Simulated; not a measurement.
Calculated with an electronic-structure code (gas phase, PBE0-D4/def2-TZVP geometries, no zero-point term in ΔE). CBS: MP2 limit from def2 TZ/QZ plus the TZ coupled-cluster correction, frozen cores. This one scheme is used for every species. DFT in def2-TZVPP. One conformer a species, not always the lowest.

Consider the redistribution: `C[NH][Al]([F])[F]` + `CBOCC` → `CC[O][Al]([F])[F]` + `CBNC`.

```json
{"species": "`C[NH][Al]([F])[F]`", "BHLYP-D4 energy (Eh)": "-537.59248"}
{"species": "`CBOCC`", "BHLYP-D4 energy (Eh)": "-219.82625"}
{"species": "`CC[O][Al]([F])[F]`", "BHLYP-D4 energy (Eh)": "-596.78891"}
{"species": "`CBNC`", "BHLYP-D4 energy (Eh)": "-160.64389"}
```

**Question.** Work out ΔE.

**Answer.** ΔE = (-596.78891) + (-160.64389) − (-537.59248) − (-219.82625) = -0.01407 Eh = -36.9 kJ/mol. CCSD(T)/CBS gives -35.5 kJ/mol.

Largest T1 diagnostic among the species: 0.012.

Leaving LDA and LC-ωPBE aside and taking each functional with its dispersion term where it has one, the values, not all of them listed here, spread over 4.3 kJ/mol, from r2SCAN0-D4 to B97M-V.

Wall times of runs on species here (9 to 14 atoms): LC-wPBE/def2-TZVPP single point (2 runs), 2.3 to 4.8 s each; PBE0-D4/def2-TZVP vibrational analysis (4 runs), 2.4 to 5 min each. They ran on 2 to 4 threads of Arm Neoverse V2 (where recorded). Some hosts were shared, and the program was a development build.
